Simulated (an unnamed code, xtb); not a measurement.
One start relaxed at several levels (xtb for GFN2-xTB, else the unnamed code in def2-TZVP; the unnamed code runs restricted): C5H10S, drawn as C[C]SCCC.

```xyz
16

C      0.4563     1.3132    -1.3106
C      0.3655     1.9264    -2.6953
C      0.3152    -1.8153     1.9953
C     -0.1514    -1.1770     0.6905
C     -0.6038     0.2679     0.9132
S     -1.2099     1.0012    -0.6442
H     -0.1618     1.2334    -3.3840
H     -0.1785     2.8931    -2.6483
H      1.3899     2.1073    -3.0804
H      0.6371    -2.8607     1.8035
H     -0.5125    -1.8290     2.7361
H      1.1747    -1.2503     2.4153
H      0.6853    -1.2022    -0.0403
H     -0.9958    -1.7713     0.2789
H     -1.4391     0.2840     1.6454
H      0.2288     0.8791     1.3248
```
Charge 0, spin multiplicity 1.

Bonds are judged by distance (1.2 times the sum of covalent radii, 1.32 for bridging hydrogen, 1.5 where pieces are held stiffly; atoms across a flat four-ring of two O, N, S or halogen bridges, and doubly bridged s-block atoms, are not joined).

```json
[
 {"level": "GFN2-xTB", "first stationary point": "minimum", "lowering from it (kcal/mol)": "0.0", "final structure": "same bonds", "point group": "C1", "C–C bonds (Å)": "1.485 to 1.524", "C–S bonds (Å)": "1.656 to 1.842", "C–H bonds (Å)": "1.087 to 1.093", "lowest mode (cm⁻¹)": "45", "rough cost (core-s, shared machine)": "-"},
 {"level": "PBE0-D3(BJ)", "first stationary point": "minimum", "lowering from it (kcal/mol)": "0.0", "final structure": "same bonds", "point group": "C1", "C–C bonds (Å)": "…", "C–S bonds (Å)": "…", "C–H bonds (Å)": "…", "lowest mode (cm⁻¹)": "42", "rough cost (core-s, shared machine)": "1000"}
]
```

Q: Estimate the withheld PBE0-D3(BJ) entries.

A: 
- PBE0-D3(BJ), C–C bonds (Å): 1.488 to 1.519
- PBE0-D3(BJ), C–S bonds (Å): 1.638 to 1.809
- PBE0-D3(BJ), C–H bonds (Å): 1.091 to 1.099

GFN2-xTB: Another start of this set ends 57.2 kcal/mol lower at this level (CC1(C)CCS1; C1).
PBE0-D3(BJ): Another start of this set ends 52.0 kcal/mol lower at this level (C[C@@H]1SC1(C)C; C1).
